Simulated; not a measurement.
The input (input.yaml):

```yaml
crystal:
  periodic: [false, false, false]
  atoms:
    - { symbol: C, position_ang: [-0.1168, -1.5093, -0.5024] }
    - { symbol: C, position_ang: [0.2076, 0.0066, -0.6299] }
    - { symbol: O, position_ang: [-0.9889, 0.7639, -0.9398] }
    - { symbol: C, position_ang: [1.2877, 0.1707, -1.7845] }
    - { symbol: O, position_ang: [1.0692, 0.9624, -2.7147] }
    - { symbol: S, position_ang: [1.0295, 0.6419, 0.8699] }
    - { symbol: Si, position_ang: [-0.505, 0.8148, 2.3288] }
    - { symbol: H, position_ang: [-0.5352, -1.8085, -1.4731] }
    - { symbol: H, position_ang: [0.7003, -2.079, -0.2279] }
    - { symbol: H, position_ang: [-0.9495, -1.6304, 0.2525] }
    - { symbol: H, position_ang: [-0.6598, 1.5198, -1.4437] }
    - { symbol: H, position_ang: [2.1232, -0.4838, -1.7204] }
    - { symbol: H, position_ang: [-1.2796, -0.4637, 2.4347] }
    - { symbol: H, position_ang: [-1.492, 1.9055, 1.9469] }
    - { symbol: H, position_ang: [0.0872, 1.1383, 3.633] }
basis:
  gaussian: { orbitals: STO-3G }
hamiltonian:
  xc: pbe0
  dispersion: d4
relax:
  f_tol: 0.015
  max_steps: 40
```

Launched with:

```bash
$ dft run input.yaml --threads 1 --pin off --max-ram 2048MiB --backend cpu --events-out ev --progress --plain --runs-dir out
```

Hardware: 1 thread of Arm Neoverse V1 (shared host).

Problem. Roughly how long does this run take, and how much memory?

Solution. 2 min, with a peak of 0.16 GiB, for 23 ionic steps.
